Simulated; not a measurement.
Reaction (ligand exchange at the Si–C bond): `O=C[SiH2][SiH2]F` + HCl → `F[SiH2][SiH2]Cl` + `C=O`

Gas-phase electronic energies from the program, PBE0-D4/def2-TZVP geometries. CBS: MP2 limit from def2 TZ/QZ plus the TZ coupled-cluster correction, frozen cores. This one scheme is used for every species. DFT in def2-TZVPP. B3LYP here is the variant with VWN-RPA as its local correlation; programs differ in this. Each species was taken in one conformer, which may not be the lowest.

`O=C[SiH2][SiH2]F`:

Z-matrix (Å, degrees):
```
Si
C 1 1.929
Si 1 2.347 2 103.7
H 1 1.489 2 108.6 3 -121.4
H 1 1.489 2 108.6 3 121.3
O 2 1.207 1 120.1 3 -0.2
H 2 1.115 1 120.7 3 179.8
F 3 1.608 1 109.2 2 -179.9
H 3 1.483 1 110.8 2 -61.3
H 3 1.483 1 110.8 2 61.6
```

HCl:

Cartesian coordinates in Å:
```
Cl -0.170 0.162 0.595
H 0.170 -0.162 -0.595
```

`F[SiH2][SiH2]Cl`:

Cartesian coordinates in Å:
```
F -0.384 1.355 1.881
Si -0.884 0.429 0.668
Si 0.953 -0.347 -0.565
Cl 0.133 -1.510 -2.062
H -1.639 -0.716 1.238
H -1.778 1.238 -0.198
H 1.869 -1.198 0.236
H 1.728 0.749 -1.198
```

`C=O`:

Cartesian coordinates in Å:
```
C -0.003 -0.001 0.004
O 0.643 0.362 -0.934
H 0.464 -0.477 0.890
H -1.104 0.116 0.040
```

| level | ΔE (kJ/mol) | difference from CCSD(T)/CBS |
| --- | --- | --- |
| PBE-D4 | -99.2 | 8.2 |
| r2SCAN-D4 | -106.4 | 1.0 |
| B3LYP-D4 | -105.8 | 1.6 |
| ωB97X-V | -107.2 | 0.2 |
| B2PLYP | -109.2 | -1.8 |
| PBE | -100.5 | 6.9 |
| PBE0 | -106.7 | 0.7 |
| B3LYP | -107.7 | -0.3 |
| HF/def2-TZVPP | -122.9 | -15.5 |
| MP2/def2-TZVPP | -111.4 | -4.0 |
| SCS-MP2/def2-TZVPP | -111.2 | -3.8 |
| CCSD/def2-TZVPP | -106.5 | 0.9 |
| HF/def2-QZVPP | -123.4 | -16.0 |
| MP2/def2-QZVPP | -113.6 | -6.2 |
| MP2/CBS(def2) | -114.9 | -7.5 |
| CCSD/CBS(def2) | -110.0 | -2.6 |
| CCSD(T)/CBS | -107.4 | 0 |

Largest T1 diagnostic among the species: 0.015.

In def2-TZVPP, CCSD(T) changes the Hartree–Fock value by +19.0 kJ/mol (the triples alone add +2.6 kJ/mol) and MP2 changes it by +11.5 kJ/mol. From PBE to PBE0 (25 % exact exchange), in def2-TZVPP and without D4, ΔE moves by −6.2 kJ/mol.

CCSD(T)/CBS has its own doubt, a few kJ/mol and more with outer-core shells, so smaller differences from it don't rank the levels.

Wall times of runs on species here (2 to 10 atoms): PBE-D4/def2-TZVPP single point (4 runs), 0.25 to 2.4 s each on 2 to 4 threads; B3LYP-D4/def2-TZVPP single point (4 runs), 0.25 to 4.8 s each on 2 to 4 threads; PBE0-D4/def2-TZVP vibrational analysis (2 runs), 1.5 to 4 s each on 2 threads; wB97X-V/def2-TZVPP single point (4 runs), 0.6 to 8 s each on 2 to 4 threads; CCSD(T)/def2-QZVPP single point (3 runs), 0.95 to 22 s each on 2 threads, plus one NVIDIA H100 GPU for one of the runs; MP2/def2-QZVPP single point, 22 s on 4 threads. They ran on AMD EPYC 7R13 or Arm Neoverse V1 (where recorded). Some hosts and some GPUs were shared, and the program was a development build.
